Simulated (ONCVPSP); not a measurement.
**How hard is this thorium ONCV potential?**

thorium (Th), optimised norm-conserving Vanderbilt (ONCV), made with ONCVPSP 4.0.1 (LDA (Perdew-Zunger), scalar-relativistic). Core [Xe] 4f14 5d10, reference 5f1 6s2 6p6 6d1 7s2. Waves: 6s+7s: rc 2.30 bohr, ncon 4, nbas 8, qcut 5.2 1/bohr, 2 projectors; 6p: rc 2.50 bohr, ncon 4, nbas 9, qcut 4.5 1/bohr, 2 projectors, debl 1.1 Ha; 6d: rc 3.10 bohr, ncon 4, nbas 8, qcut 3.3 1/bohr, 2 projectors, debl 3.5 Ha; 5f: rc 1.55 bohr, ncon 5, nbas 8, qcut 7.7 1/bohr, 2 projectors, debl 1.1 Ha. Local part: polynomial inside 0.95 bohr (lpopt 5, dvloc0 0 Ha). Core correction: Teter function fitted to the true core (icmod 2), fcfact 0.5.

Question: For each optimised wave give the share of its norm inside rc, the residual kinetic energy above qcut (Ha) and the cutoffs (Ha) for errors of 10, 1, 0.1 and 0.01 mHa per electron.

Answer:

| wave | norm inside rc | residual KE | 10 mHa | 1 mHa | 0.1 mHa | 0.01 mHa |
| --- | --- | --- | --- | --- | --- | --- |
| 6s | 0.927 | 6.5e-06 | 7.7 | 10.0 | 11.6 | 14.0 |
| 7s | 0.063 | 5.7e-06 | 6.3 | 9.2 | 11.3 | 13.6 |
| 6p | 0.836 | 3.7e-05 | 3.1 | 6.9 | 9.2 | 28.1 |
| p projector 2 | 0.156 | 1.1e-04 | 3.3 | 7.6 | 10.3 | 26.9 |
| 6d | 0.493 | 3.2e-05 | 2.9 | 4.0 | 5.1 | 6.7 |
| d projector 2 | 0.151 | 2.0e-02 | 5.5 | 6.7 | 9.4 | 22.7 |
| 5f | 0.510 | 1.3e-02 | 30.8 | 87.0 | 105.2 | 116.2 |
| f projector 2 | 0.158 | 9.7e-03 | 29.4 | 40.1 | 82.5 | 130.6 |

The occupied waves need 87 Ha and 105 Ha for 1 and 0.1 mHa. Note: ghosts flagged at negative energy: s at -487.7 eV, p at -196.3 eV, d at -5.0 eV; GHOST(+) flagged for s at 87.9 eV. A true bound ghost makes a file unfit for plane-wave use. 1 of 4 tests not solved or not reliable.

Time and hardware: the ONCVPSP run behind this took 6.9 s on one thread (processor not recorded).
